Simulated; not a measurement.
The gradient vanishes at this geometry of AlI3 (charge +1), reached from a start meant as [AlI3]+ (point group Cs).

```xyz
4

Al    -0.6973     0.6112     0.7513
I     -1.4755    -1.7330    -0.1047
I      0.5302     1.8762    -1.1790
I      1.6426    -0.7544     0.5323
```
Charge +1, spin multiplicity 4.

Q: Minimum or saddle, according to r2SCAN/def2-TZVP with def2 ECPs, unrestricted?

A: Minimum. Harmonic wavenumbers (cm⁻¹): 54, 82, 93, 173, 280, 287. At this level the state lies 49.7 kcal/mol above the end found at multiplicity 2. At this point <S²> = 3.76. Spin–orbit coupling is left out, which matters for heavy atoms.
